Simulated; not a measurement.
The numbers below are computed, except where a source is named.
Species: I+. Configuration: [Kr] 4d10 5s2 5p3 6s1 (not the ground configuration).

Code: a radial shooting solver on a logarithmic mesh with Libxc functionals. Model: scalar-relativistic Kohn-Sham, LDA (Slater exchange, Perdew-Wang correlation), spin-unpolarised, spherical densities, point nucleus.

Energy parts (eV):
part                       energy
total                 -193467.338
kinetic                203029.156
electron-nucleus      -467565.623
Hartree                 75822.188
exchange-correlation    -4753.059

Orbitals (lengths in bohr, moments of r in powers of bohr):
1s: occ. 2; eigenvalue (eV) -32962.93; <r> 0.02725; <1/r> 56.78
2s: occ. 2; eigenvalue (eV) -5106.069; <r> 0.1173; <1/r> 13.01
2p: occ. 6; eigenvalue (eV) -4586.945; <r> 0.1025; <1/r> 12.45
3s: occ. 2; eigenvalue (eV) -1041.547; <r> 0.3146; <1/r> 4.661
3p: occ. 6; eigenvalue (eV) -873.3047; <r> 0.3125; <1/r> 4.433
3d: occ. 10; eigenvalue (eV) -620.6115; <r> 0.2888; <1/r> 4.198
4s: occ. 2; eigenvalue (eV) -194.4346; <r> 0.7399; <1/r> 1.890
4p: occ. 6; eigenvalue (eV) -141.5941; <r> 0.7919; <1/r> 1.730
4d: occ. 10; eigenvalue (eV) -64.5143; <r> 0.9196; <1/r> 1.445
5s: occ. 2; eigenvalue (eV) -30.3181; <r> 1.879; <1/r> 0.6959
5p: occ. 3; eigenvalue (eV) -18.8597; <r> 2.238; <1/r> 0.5778
6s: occ. 1; eigenvalue (eV) -7.0163; <r> 4.755; <1/r> 0.2667

The highest occupied level is 6s at -7.016 eV. The density falls to 0.001 e/bohr^3 at r = 4.90 bohr. Summed over all electrons, <r^2> = 67.69 bohr^2, which gives a Langevin (diamagnetic) susceptibility term of -53.6 x 10^-6 cm^3/mol.

Timing: the run behind this took 0.13 s (wall time) on one thread (processor not recorded).
